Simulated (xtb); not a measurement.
xtb was given this input for B2F4 in its triplet state (two unpaired electrons), an excited state, since the ground state is a closed-shell singlet:
```
$ xtb mol.xyz --gfn 2 --uhf 2 --opt vtight --json

# file mol.xyz
6

F     -1.53065399    -1.09585398     0.47888585
B     -0.89130735    -0.05719106    -0.08046703
F     -1.56961776     0.85089617    -0.60174994
B      0.83275156     0.04908230     0.02171437
F      1.61256319    -0.85530411    -0.47002784
F      1.51403568     1.00862450     0.67410542
```

### Question
What is the computed dipole moment (GFN2-xTB (xtb))?

### Answer
0.00 D

### Question
Predict the total energy at the end of the optimisation from GFN2-xTB.

### Answer
-21.4387 Eh
